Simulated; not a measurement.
Li II, 2 electrons, occupied as [He] (the NIST ground configuration). Calculated with a radial shooting solver on a logarithmic mesh with Libxc functionals: scalar-relativistic Kohn-Sham, PBE, spin-polarised, spherical densities, finite nucleus; Fermi nuclear charge, rms radius 2.444 fm.

Normalised radial functions P(r) = r R(r), r in bohr:

r            1s
0.02117  0.1855
0.02691  0.2318
0.03394  0.2862
0.0428   0.3514
0.05441  0.4314
0.06862  0.5213
0.08654  0.6232
0.11     0.7388
0.1387   0.8560
0.175    0.9708
0.2224   1.0757
0.2805   1.1493
0.3538   1.1802
0.4497   1.1527
0.5672   1.0608
0.7153   0.9080
0.9093   0.7043
1.147    0.4934
1.446    0.3022
1.838    0.1521
2.318    0.0628

1s: eigenvalue -60.415 eV, 0 radial nodes, <r> = 0.579 bohr, 90 % of the charge inside 1.05 bohr.

The calculation behind this took 0.03 s of wall time on one thread (processor not recorded).
